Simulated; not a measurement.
Reactions of C3H10OSi, SMILES `CC[SiH2]CO`.

Calculated with an electronic-structure code (gas phase, PBE0-D4/def2-TZVP geometries, no zero-point term in ΔE). CBS: MP2 limit from def2 TZ/QZ plus the TZ coupled-cluster correction, frozen cores. This one scheme is used for every species. DFT in def2-TZVPP. B3LYP here is the variant with VWN-RPA as its local correlation; programs differ in this. Triplets are unrestricted, without spin–orbit coupling. def2 core potentials past Kr. For As, I, Te outer-core shells are correlated without core-valence functions, which leaves a few kJ/mol of doubt a bond. Scalar relativity is left out up to krypton. Each species was taken in one conformer, which may not be the lowest.

| reaction | MP2/CBS(def2) (kcal/mol) | B3LYP-D4 (kcal/mol) | HF/CBS(def2) (kcal/mol) | B2PLYP (kcal/mol) |
| --- | --- | --- | --- | --- |
| `CC[SiH2]CO` + `C#COC(C)F` → `C#C[SiH2]CC` + `CC(F)OCO` | -32.5 | -29.2 | -33.9 | -31.3 |
| `CC[SiH2]CO` + HI → `CC[SiH2]I` + CH₃OH | -30.0 | -25.7 | -29.9 | -26.8 |
| `CC[SiH2]CO` → `CCC[SiH2]O` | -41.7 | -38.0 | -41.5 | -39.3 |
| `CC[SiH2]CO` + `B[AsH2]` → `B[AsH]CO` + `CC[SiH3]` | 2.8 | 3.6 | 2.8 | 3.0 |
| `CC[SiH2]CO` + HCl → `OC[SiH2]CCl` + CH₄ | 2.6 | 1.2 | 2.6 | 1.8 |
| `CC[SiH2]CO` + H₂Te → `OC[SiH2][TeH]` + ethane | -19.1 | -16.9 | -17.5 | -17.2 |
| `CC[SiH2]CO` + H₂O → `CC[SiH2]O` + CH₃OH | -26.1 | -26.4 | -32.6 | -27.9 |
| `CC[SiH2]CO` + NH₃ → `N[SiH2]CO` + ethane | -15.0 | -15.6 | -18.4 | -16.5 |
| `CC[SiH2]CO` + H₂S → `CC[SiH2]CS` + H₂O | -18.1 | -13.2 | -11.1 | -13.1 |
| `CC[SiH2]CO` → `[CH2]` (triplet) + `CC[SiH2]O` | 65.0 | 63.6 | 26.3 | 61.5 |

(1) Give the CCSD(T)/CBS values in the same order. (Best estimate.)

Largest T1 diagnostic: 0.014, for `B[AsH2]`.

Answers

(1) The program gave: -32.2, -27.4, -39.8, 3.5, 2.8, -17.4, -25.6, -14.7, -15.6, 64.0 kcal/mol.

Wall times of runs on species here (2 to 15 atoms): PBE0-D4/def2-TZVPP single point (24 runs), 0.2 to 4.1 s each on 2 to 4 threads, plus one NVIDIA H100 GPU for 2 of the runs; PBE0-D4/def2-TZVP vibrational analysis (17 runs), 0.8 s to 3.5 min each on 2 to 4 threads. They ran on various AMD EPYC, Arm Neoverse and Intel Xeon processors (where recorded). Some hosts and some GPUs were shared with other jobs. The program was a development build.
